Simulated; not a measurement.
Trend from Ac to Lr: ionisation energy by Delta-SCF between NIST ground configurations, and size. Method: Dirac Kohn-Sham, PBE, spin-unpolarised, spherical densities, point nucleus; open shells fill j = l - 1/2 first; computed with a radial shooting solver on a logarithmic mesh with Libxc functionals.

| species | configuration | configuration of the ion | IE (eV) | NIST (eV) | kind | -e(HOMO) (eV) | outermost | <r> outermost (bohr) | r at 0.001 e/bohr^3 (bohr) |
|---|---|---|---|---|---|---|---|---|---|
| Ac | [Rn] 6d1 7s2 | [Rn] 7s2 | 5.333 | 5.380 | exp. | 2.405 (6d3/2) | 7s1/2 | 4.36 | 5.54 |
| Th | [Rn] 6d2 7s2 | [Rn] 6d1 7s2 | 6.428 | 6.307 | exp. | 3.257 (6d3/2) | 7s1/2 | 4.09 | 5.45 |
| Pa | [Rn] 5f2 6d1 7s2 | [Rn] 5f2 7s2 | 5.629 | 5.9 | semi-emp. | 2.374 (5f5/2) | 7s1/2 | 4.16 | 5.42 |
| U | [Rn] 5f3 6d1 7s2 | [Rn] 5f3 7s2 | 5.659 | 6.194 | exp. | 2.517 (6d3/2) | 7s1/2 | 4.09 | 5.36 |
| Np | [Rn] 5f4 6d1 7s2 | [Rn] 5f4 6d1 7s1 | 6.749 | 6.266 | exp. | 2.463 (6d3/2) | 7s1/2 | 4.02 | 5.32 |
| Pu | [Rn] 5f6 7s2 | [Rn] 5f6 7s1 | 6.311 | 6.026 | exp. | 2.069 (5f5/2) | 7s1/2 | 4.14 | 5.24 |
| Am | [Rn] 5f7 7s2 | [Rn] 5f7 7s1 | 6.386 | 5.974 | exp. | 1.619 (5f7/2) | 7s1/2 | 4.09 | 5.20 |
| Cm | [Rn] 5f7 6d1 7s2 | [Rn] 5f7 7s2 | 5.519 | 5.992 | exp. | 2.230 (6d3/2) | 7s1/2 | 3.85 | 5.21 |
| Bk | [Rn] 5f9 7s2 | [Rn] 5f9 7s1 | 6.532 | 6.198 | exp. | 2.603 (5f7/2) | 7s1/2 | 3.99 | 5.12 |
| Cf | [Rn] 5f10 7s2 | [Rn] 5f10 7s1 | 6.606 | 6.282 | exp. | 3.052 (5f7/2) | 7s1/2 | 3.94 | 5.08 |
| Es | [Rn] 5f11 7s2 | [Rn] 5f11 7s1 | 6.680 | 6.368 | exp. | 3.475 (5f7/2) | 7s1/2 | 3.89 | 5.05 |
| Fm | [Rn] 5f12 7s2 | [Rn] 5f12 7s1 | 6.756 | 6.5 | semi-emp. | 3.871 (5f7/2) | 7s1/2 | 3.85 | 5.01 |
| Md | [Rn] 5f13 7s2 | [Rn] 5f13 7s1 | 6.833 | 6.6 | semi-emp. | 4.106 (7s1/2) | 7s1/2 | 3.80 | 4.98 |
| No | [Rn] 5f14 7s2 | [Rn] 5f14 7s1 | 6.913 | 6.626 | exp. | 4.150 (7s1/2) | 7s1/2 | 3.76 | 4.95 |
| Lr | [Rn] 5f14 7s2 7p1 | [Rn] 5f14 7s2 | 4.704 | 4.96 | exp. | 2.382 (7p1/2) | 7p1/2 | 4.49 | 5.21 |

Reference values: NIST Atomic Spectra Database (exp. = measured, semi-emp. = semi-empirical, theory = theoretical value adopted there). Spin polarisation and multiplet splitting are left out, so open shells lie too high by an amount that depends on their filling.

Beside tabulated values, note that spin-unpolarised runs miss the spin-polarisation part of the exchange energy of open shells.

Run times: 30 timed runs behind this needed 0.21 to 0.45 s of wall time each (median 0.26 s), on one thread (processor not recorded).
